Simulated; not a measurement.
Calculated with an electronic-structure code (gas phase, PBE0-D4/def2-TZVP geometries, no zero-point term in ΔE). CCSD(T)/CBS is the MP2 limit (def2-TZVPP, def2-QZVPP) plus CCSD(T) − MP2 in def2-TZVPP, frozen cores. This one scheme is used for every species. Functionals use def2-TZVPP. B3LYP here is the variant with VWN-RPA as its local correlation; programs differ in this. For Br outer-core shells are correlated without core-valence functions, which leaves a few kJ/mol of doubt a bond. Scalar relativity is left out up to krypton. Each species was taken in one conformer, which may not be the lowest.

Reaction (ligand exchange at a B–F bond): `COBF` + HBr → `COBBr` + H–F

| species | B3LYP-D4 energy (Eh) |
| --- | --- |
| `COBF` | -240.64387 |
| HBr | -2574.79010 |
| `COBBr` | -2714.91416 |
| H–F | -100.49283 |

Question: Work out ΔE.

Answer: ΔE = (-2714.91416) + (-100.49283) − (-240.64387) − (-2574.79010) = 0.02698 Eh = +70.8 kJ/mol. CCSD(T)/CBS gives +59.4 kJ/mol.

Largest T1 diagnostic among the species: 0.013.

Leaving LDA and LC-ωPBE aside and taking each functional with its dispersion term where it has one, the values, not all of them listed here, spread over 19.6 kJ/mol, from revPBE-D4 to CAM-B3LYP-D4. LDA lies +3.9 kJ/mol from PBE without D4. At CCSD(T), def2-SVP lies +26.1 kJ/mol from the extrapolated value and def2-TZVPP +5.3 kJ/mol. In def2-TZVPP, CCSD(T) changes the Hartree–Fock value by −19.4 kJ/mol (the triples alone add −3.2 kJ/mol) and MP2 changes it by −26.8 kJ/mol.

Wall times of runs on species here (2 to 8 atoms): LC-wPBE/def2-TZVPP single point, 0.55 s; CAM-B3LYP-D4/def2-TZVPP single point (4 runs), 0.2 to 3.8 s each; CCSD(T)/def2-QZVPP single point (2 runs), 0.75 to 6.5 s each; PBE0-D4/def2-TZVP vibrational analysis (4 runs), 1.2 s to 1.7 min each. They ran on 2 threads of AMD EPYC 7R13 (where recorded). Some hosts were shared, and the program was a development build.
